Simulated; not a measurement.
Problem. All-electron atom: Bk4+ in [Xe] 4f14 5d10 5f7 6s1.5 6p6 7s0.5 (fractional occupations, a model configuration). Calculated with a radial shooting solver on a logarithmic mesh with Libxc functionals: Dirac Kohn-Sham, BLYP, spin-unpolarised, spherical densities, point nucleus; open shells fill j = l - 1/2 first. Some entries of the table are withheld. Estimate them.

orbital,occ.,eigenvalue (hartree),r(max) (bohr),<r^2> (bohr^2)
1s1/2,2,-4853.453,0.007332,0.0002239
2s1/2,2,-926.4909,0.04463,(1)
2p1/2,2,-894.5327,0.03136,0.002228
2p3/2,4,-710.6519,0.04098,0.003388
3s1/2,2,-239.0888,0.1264,0.02122
3p1/2,2,-224.6390,0.1167,0.01897
3p3/2,4,-181.6759,0.1356,0.02503
3d3/2,4,-159.4373,0.1038,0.01865
3d5/2,6,-151.0088,0.1088,0.02024
4s1/2,2,-64.06843,(2),0.09730
4p1/2,2,-57.47344,0.2762,0.09648
4p3/2,4,-45.97270,0.3123,0.1228
4d3/2,4,-35.67718,0.2993,(3)
4d5/2,6,-33.60646,0.3094,(4)
4f5/2,6,-20.04560,0.2598,0.1185
4f7/2,8,-19.48217,0.2642,0.1224
5s1/2,2,-15.91348,0.5747,0.4038
5p1/2,2,-13.25381,0.5884,0.4334
5p3/2,4,-10.35061,0.6613,0.5513
5d3/2,4,-6.48393,0.7042,0.6737
5d5/2,6,-6.04945,0.7273,0.7217
6s1/2,1.5,-3.65003,1.198,1.862
6p1/2,2,(5),1.291,2.250
6p3/2,4,(6),1.476,2.959
5f5/2,6,-1.85619,0.8739,1.424
5f7/2,1,-1.79353,0.8903,1.490
6d3/2,0,-1.35097,1.850,5.041
6d5/2,0,-1.30095,1.921,5.405
7s1/2,0.5,-1.25290,2.642,8.734
7p1/2,0,-1.03013,(7),11.04
7p3/2,0,-0.91945,(8),13.53
6f5/2,0,-0.62176,3.412,16.10
6f7/2,0,-0.61710,3.454,16.41

Solution. 
(1) 2s1/2 <r^2> (bohr^2): 0.003270
(2) 4s1/2 r(max) (bohr): 0.2806
(3) 4d3/2 <r^2> (bohr^2): 0.1205
(4) 4d5/2 <r^2> (bohr^2): 0.1286
(5) 6p1/2 eigenvalue (hartree): -2.83037
(6) 6p3/2 eigenvalue (hartree): -2.30768
(7) 7p1/2 r(max) (bohr): 2.972
(8) 7p3/2 r(max) (bohr): 3.332

Time and hardware: the run behind this took 0.23 s of wall time on one thread of Arm Neoverse V2. The host was shared with other jobs, which can slow a run.
